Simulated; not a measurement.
Am36+, 59 electrons, occupied as [Kr] 4d10 4f13 (the NIST ground configuration).

All-electron calculation, scalar-relativistic Kohn-Sham, SCAN, spin-polarised, spherical densities, finite nucleus; open shells are filled with parallel spins first (spin-orbit coupling, left out, can overturn this in heavy ions); meta-GGA in the generalised Kohn-Sham scheme; Fermi nuclear charge, rms radius 5.9048 fm. Program: a radial shooting solver on a logarithmic mesh with Libxc functionals.

Energy parts (eV):
part                       energy
total                  -808686.47
kinetic                 965763.75
electron-nucleus      -1986687.28
Hartree                 224615.19
exchange-correlation    -12378.12

Orbitals (lengths in bohr, moments of r in powers of bohr; <r^-3> diverges for s and p1/2; r(max) is where P^2 peaks):
| orbital | occ. | eigenvalue (eV) | r(max) | <r^-3> | <1/r> |
|---|---|---|---|---|---|
| 1s down | 1 | -126750.9 | 0.007661 | - | 130.0 |
| 1s up | 1 | -126750.9 | 0.007661 | - | 130.0 |
| 2s up | 1 | -25001.23 | 0.04591 | - | 30.71 |
| 2s down | 1 | -25001.13 | 0.04591 | - | 30.71 |
| 2p up | 3 | -20753.73 | 0.03960 | 54600 | 25.18 |
| 2p down | 3 | -20753.63 | 0.03960 | 54600 | 25.19 |
| 3s up | 1 | -7257.072 | 0.1300 | - | 11.31 |
| 3s down | 1 | -7255.905 | 0.1300 | - | 11.31 |
| 3p up | 3 | -6080.690 | 0.1335 | 13490 | 9.771 |
| 3p down | 3 | -6079.317 | 0.1335 | 13490 | 9.772 |
| 3d up | 5 | -5109.194 | 0.1094 | 1453 | 9.023 |
| 3d down | 5 | -5107.967 | 0.1094 | 1454 | 9.024 |
| 4s up | 1 | -2707.846 | 0.2877 | - | 5.005 |
| 4s down | 1 | -2705.305 | 0.2877 | - | 5.003 |
| 4p up | 3 | -2315.395 | 0.3077 | 3750 | 4.403 |
| 4p down | 3 | -2313.015 | 0.3077 | 3746 | 4.401 |
| 4d up | 5 | -1938.579 | 0.3087 | 379.6 | 4.013 |
| 4d down | 5 | -1936.218 | 0.3088 | 379.2 | 4.011 |
| 4f up | 7 | -1553.933 | 0.2632 | 89.07 | 3.710 |
| 4f down | 6 | -1551.294 | 0.2632 | 88.99 | 3.709 |

The highest occupied level is 4f down at -1551.3 eV. The electron density at the nucleus is 8.73e+06 e/bohr^3 (large components only). The density falls to 0.001 e/bohr^3 at r = 1.03 bohr. For comparison, the ionisation energy in NIST's Atomic Spectra Database is 1490 eV (theoretical). In exact Kohn-Sham theory the highest level is minus the ionisation energy; the functional's error, spin-orbit coupling or QED terms that a run lacks, the filling of open shells and the uncertainty of a tabulated value can all part the two. Summed over all electrons, <r^2> = 4.061 bohr^2, which gives a Langevin (diamagnetic) susceptibility term of -3.22 x 10^-6 cm^3/mol.

Empty levels of this run are not shown, since the potential may be unsettled where no density lies.

The calculation behind this took 0.19 s on one thread (processor not recorded).
